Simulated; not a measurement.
Task: All-electron atom: the berkelium ion Bk21+ in [Xe] 4f14 5d8. Method: non-relativistic Kohn-Sham, LB94 model potential, spin-polarised, spherical densities, point nucleus; open shells are filled with parallel spins first (spin-orbit coupling, left out, can overturn this in heavy ions); relativity is left out, which matters for an element this heavy; computed with a radial shooting solver on a logarithmic mesh with Libxc functionals. Some entries of the table are withheld. Estimate them.

orbital,occ.,eigenvalue (eV),<r^2> (bohr^2)
1s down,1,-112863.7,0.0003239
1s up,1,-112863.7,0.0003239
2s up,1,-20204.52,0.004951
2s down,1,-20204.20,0.004951
2p up,3,-19607.44,0.003627
2p down,3,-19607.26,0.003627
3s up,1,-5546.917,0.02953
3s down,1,-5546.805,0.02953
3p up,3,-5249.529,0.02685
3p down,3,-5249.347,0.02685
3d up,5,-4691.899,0.02020
3d down,5,-4691.506,0.02020
4s up,1,-1788.790,0.1298
4s down,1,-1788.556,0.1299
4p up,3,-1648.158,0.1294
4p down,3,-1647.904,0.1294
4d up,5,-1384.978,0.1261
4d down,5,-1384.697,0.1262
4f up,7,-1019.137,(1)
4f down,7,-1018.908,(2)
5s up,1,-732.9456,0.4962
5s down,1,-731.9045,0.4950
5p up,3,-674.2990,0.5247
5p down,3,-673.1791,0.5235
5d up,5,-568.7839,(3)
5d down,3,-567.5505,(4)

Result: 
(1) 4f up <r^2> (bohr^2): 0.1134
(2) 4f down <r^2> (bohr^2): 0.1135
(3) 5d up <r^2> (bohr^2): 0.5912
(4) 5d down <r^2> (bohr^2): 0.5899

Time and hardware: the run behind this took 0.27 s (wall time) on one thread (processor not recorded).
